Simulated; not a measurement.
Question: Cm15+, 81 electrons, occupied as [Xe] 4f14 5d9.5 5f1 6s2 6f0.5 (fractional occupations, a model configuration). Calculated with a radial shooting solver on a logarithmic mesh with Libxc functionals: Dirac Kohn-Sham, B86b exchange with PBE correlation, spin-unpolarised, spherical densities, point nucleus; open shells are shared between the two j in proportion to 2j + 1.

Spin-orbit splittings of the eigenvalues, e(l+1/2) - e(l-1/2), with zeta = 2 splitting/(2l+1) and mean radii in bohr:

shell  occ.  splitting (eV)  zeta (eV)  <r> j=l-1/2  <r> j=l+1/2
2p        6            4745       3164      0.04253      0.05333
3p        6            1106      737.4       0.1292       0.1485
3d       10               ?          ?       0.1278       0.1334
4p        6           295.3      196.9       0.2958       0.3332
4d       10           53.53      21.41       0.3280       0.3389
4f       14           14.51      4.147       0.3236       0.3288
5p        6           76.66      51.11       0.6255       0.6973
5d      9.5           12.28      4.913       0.7518       0.7732
5f        1           2.477     0.7076       0.9060       0.9164
6p        0           23.22      15.48        1.213        1.324
6f      0.5          0.8833     0.2524        1.782        1.794

Estimate the 3d splitting.

Answer: 218.5 eV (zeta = 87.40 eV).

Timing: the run behind this needed 0.25 s of wall time on one thread (processor not recorded).
